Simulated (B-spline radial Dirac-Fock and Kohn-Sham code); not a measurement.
The L3-M23M23 Auger spectrum of No

System: the No atom, [Rn] 5f13 7s2 7p1 (an excited configuration).

Method: ΔSCF Dirac-Fock with Breit, self-energy and vacuum polarisation, finite nucleus, configuration average. Computed with a radial finite-basis atomic code. The two-hole levels come from diagonalising the Coulomb interaction among the jj configurations; intensities are independent-particle Coulomb rates. Kinetic energies are from the vacuum level. The model has no electron correlation. Open outer shells are spectators and are not coupled to the holes.

```
kinetic energy (eV)  J  leading jj holes (weight)  leading LS term (weight)  intensity (%)
             7235.4  0                M2M2 (1.00)                ³P0 (0.66)            0.1
             8780.7  2                M2M3 (1.00)                ¹D2 (0.67)           34.3
             8794.4  1                M2M3 (1.00)                ³P1 (1.00)           14.9
            10295.4  0                M3M3 (1.00)                ¹S0 (0.66)           12.0
            10323.4  2                M3M3 (1.00)                ³P2 (0.67)           38.7
```

The strongest line, by its leading LS label ³P2, lies at 10323.4 eV. The mean weight of the leading component is 1.00 in jj and 0.73 in LS coupling, so jj labels describe these levels better.
